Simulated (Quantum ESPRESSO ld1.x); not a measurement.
The numbers below are computed, except where a source is named.
Problem. Cf82+, configuration [Ne] 3s2 3p4. Code: ld1.x of Quantum ESPRESSO 7.5. Model: scalar-relativistic Kohn-Sham, revPBE, spin-unpolarised, spherical densities, point nucleus. Some entries of the table are withheld. Estimate them.

orbital,occ.,eigenvalue (eV),<1/r> (bohr^-1),<r> (bohr)
1s,2,-143701,139.0,(1)
2s,2,-33631.5,(2),0.05146
2p,6,-28682.3,26.45,0.04878
3s,2,-13357.7,12.89,0.1266
3p,4,-11944.5,(3),0.1296

Solution. 
(1) 1s <r> (bohr): 0.01236
(2) 2s <1/r> (bohr^-1): 33.05
(3) 3p <1/r> (bohr^-1): 11.05

Time and hardware: the run behind this took 0.76 s (wall time) on one thread of Intel Xeon at 2.6 GHz. The host was shared with other jobs, which can slow a run.
